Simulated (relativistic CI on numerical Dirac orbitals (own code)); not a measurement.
## Th XLIII: sensitivity of the levels to the model

Base calculation: Dirac-Coulomb-Breit CI, orbitals from a KLI potential per configuration, model QED, unscaled Slater integrals.

Configuration list (outside the closed core [Ar] 3d10): 4s2.4p6.4d10.4f2, 4s2.4p6.4d9.4f3, 4s2.4p6.4d10.4f.5s, 4s2.4p5.4d10.4f3, 4s2.4p6.4d10.4f.5p, 4s2.4p6.4d10.5s2, 4s.4p6.4d10.4f3, 4s2.4p6.4d10.5s.5p, 4s2.4p6.4d10.4f.5d, 4s2.4p6.4d9.4f2.5s, 4s2.4p6.4d10.5p2, 4s2.4p6.4d10.5s.5d, 4s2.4p6.4d9.4f.5s2, 4s2.4p6.4d10.4f.5f, 4s2.4p6.4d9.4f2.5p, 4s2.4p6.4d10.5p.5d. Levels of other configurations are missing.

The lowest level and the first level of each name with at least 55 % of one term (blank where a level has no safe partner in the second run):

```csv
Level,Base (cm⁻¹),Shift (cm⁻¹)
4s2.4p6.4d10.4f2 3H_4,0,0
4s2.4p6.4d10.4f2 3F_2,34167,-14741
4s2.4p6.4d10.4f2 3H_5,99863,-99863
4s2.4p6.4d10.4f2 3F_3,120552,-101126
4s2.4p6.4d10.4f2 3P_0,127599,-35578
4s2.4p6.4d10.4f2 3H_6,157220,-157220
4s2.4p6.4d10.4f2 3P_1,194630,-102610
4s2.4p6.4d10.4f2 3F_4,226906,
4s2.4p6.4d10.4f2 1I_6,232302,-144962
4s2.4p6.4d10.4f2 1S_0,387886,-168307
4s2.4p6.4d9.4f3 5G°_2,2251594,-76422
4s2.4p6.4d9.4f3 5D°_0,2329711,-144068
```

At this charge energies of transitions that change n are usually good to better than 1 %, and those within a shell (Δn = 0) to a few per cent.

Question: One thing was changed in a second run, which moved the levels as shown. Which?
A. one mean potential for all configurations
B. configuration mixing switched off
C. non-relativistic limit
D. valence Slater integrals scaled by 0.9
E. Breit term removed
F. QED terms removed

Answer: C. Non-relativistic limit. Without relativity the fine structure collapses and s electrons lose their extra binding.

LS names give the leading component of a level, which can be under half, so a name can repeat, a term be missing and a line seem to break the LS rules.

Of two timed runs behind this, the shorter took 1.5 s of wall time and the longer 2.6 s, on one thread (processor not recorded).
